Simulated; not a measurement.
Consider the hydrogenolysis of the Si–I bond: `C[SiH](C)I` + H₂ → `C[SiH2]C` + HI.

Computed with an electronic-structure code on PBE0-D4/def2-TZVP structures; ΔE is electronic, products minus reactants. CBS: MP2 limit from def2 TZ/QZ plus the TZ coupled-cluster correction, frozen cores. This one scheme is used for every species. Functionals use def2-TZVPP. def2 core potentials past Kr. For I outer-core shells are correlated without core-valence functions, which leaves a few kJ/mol of doubt a bond.

(1) Is it downhill or uphill in electronic energy at CCSD(T)/CBS, and by how much? (Best estimate.)

(2) What do these levels give: B2PLYP, r2SCAN0, BHLYP, MP2/def2-TZVPP, CCSD(T)/def2-TZVPP, CCSD/CBS(def2)? (Estimate.)

(3) What do rigid-rotor, harmonic-oscillator terms from PBE0-D4/def2-TZVP frequencies (298.15 K, 1 bar) make of the CCSD(T)/CBS value? (Best estimate.)

Largest T1 diagnostic among the species: 0.009.

Answers

(1) Computed: Uphill: ΔE = +83.4 kJ/mol.

(2) The calculation gave: B2PLYP 71.6, r2SCAN0 79.4, BHLYP 63.5, MP2/def2-TZVPP 88.5, CCSD(T)/def2-TZVPP 72.2, CCSD/CBS(def2) 78.6 kJ/mol.

(3) Computed: ΔZPE = +5.3 kJ/mol, ΔH = +85.3 kJ/mol, ΔS = 18 J/(mol·K), ΔG = +79.9 kJ/mol.

The D4 term adds +12.3 kJ/mol with B3LYP and +6.7 kJ/mol with PBE0; it sums over pairs of atoms, weighted by their polarisabilities, and B3LYP, whose exchange is more repulsive, gets the larger term. In def2-TZVPP, CCSD(T) changes the Hartree–Fock value by +13.9 kJ/mol (the triples alone add +4.8 kJ/mol) and MP2 changes it by +30.1 kJ/mol. Leaving LDA and LC-ωPBE aside and taking each functional with its dispersion term where it has one, the values, not all of them listed here, spread over 13.4 kJ/mol, from CAM-B3LYP-D4 to revPBE-D4.

B3LYP here is the variant with VWN-RPA as its local correlation; programs differ in this.

Wall times of runs on species here (2 to 11 atoms): revPBE-D4/def2-TZVPP single point (4 runs), 0.1 to 2.3 s each; PBE-D4/def2-TZVPP single point (4 runs), 0.1 to 2.8 s each; CAM-B3LYP-D4/def2-TZVPP single point (4 runs), 0.1 to 4.1 s each; B3LYP-D4/def2-TZVPP single point (4 runs), 0.1 to 5.5 s each; CCSD(T)/def2-TZVPP single point (4 runs), 0.1 s to 3.8 min each; PBE0-D4/def2-TZVP vibrational analysis (4 runs), 0.15 s to 2.9 min each. They ran on 2 to 4 threads of Arm Neoverse V2 (where recorded). Some hosts were shared, and the program was a development build.
